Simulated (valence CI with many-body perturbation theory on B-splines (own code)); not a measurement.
# Gd59+: what the settings do

Computed by valence CI with perturbative core correlation (CI+MBPT): three valence electrons over a frozen Dirac-Fock core [He], a basis of 6 s, 6 p, 5 d, 3 f, 1 g functions for each j, with the one-electron correlation potential Σ1, the two-electron term Σ2, the three-electron term Σ3, Breit, model QED; selected CI, second order for the rest, scaled by the run's own slope (own B-spline code, finite nucleus).

No measured spectrum was set against this ion. As an estimate, large intervals hold to a few tenths of a per cent, small ones and those within an open d or f shell to about a per cent.

The reference run has the lowest level (2s^2 2p1/2) J=1/2 and an ionisation energy of 13515.2 eV. Its largest variational space holds 3550 state functions.

Levels are named by their leading jj configuration (3d3/2^4 stands for four electrons in 3d with j = 3/2), which in mixed levels can hold well under half, so a name can repeat and another be missing. Letters in brackets count levels of one name in rising energy.

Changed runs:
A. selection threshold (hartree) 2e-08 → 1e-06
B. Breit term on → off
C. lowest core n in screening and Σ2 1 → 3
D. cutoff of virtual states (hartree) 8192 → 213.56 (bad on purpose)

Excitation energies of the reference run in cm⁻¹, and shifts in cm⁻¹:

```tsv
Level	Reference	A	B	D
(2s 2p1/2^2) J=1/2	1716860	0	-97135	+2853
(2s^2 2p3/2) J=3/2	6127530	0	+92866	-2185
(2s 2p1/2 2p3/2) J=3/2 [a]	7327180	-0.1	+1172	-1056
(2s 2p1/2 2p3/2) J=5/2	7625130	-0.1	+55206	-65
(2s 2p1/2 2p3/2) J=1/2	8108460	0	-2584	+1066
(2s 2p1/2 2p3/2) J=3/2 [b]	8121800	0	+29170	+1542
(2p1/2^2 2p3/2) J=3/2	9923900	0	-76685	+4275
(2s 2p3/2^2) J=5/2	13599700	-0.1	+123688	-2627
(2s 2p3/2^2) J=1/2	14332100	0	+69546	-10
(2s 2p3/2^2) J=3/2	14339100	0	+107390	-543
(2p1/2 2p3/2^2) J=3/2	15726400	-0.1	+13554	+450
(2p1/2 2p3/2^2) J=5/2	15902300	-0.1	+66278	+1641
Ionisation energy (eV)	13515.2	0	+20.2	-1.1
```

Run C: It gave no result: the setting left no core shell for the response of the core. The program said: "need at least one array to concatenate".

Time and hardware: 5 timed runs behind this (1 unconverged or failed) lasted 3.3 to 4.1 s of wall time each (median 3.7 s), on one thread of Intel Xeon 6975P-C (Granite Rapids). The hosts were shared with other jobs.
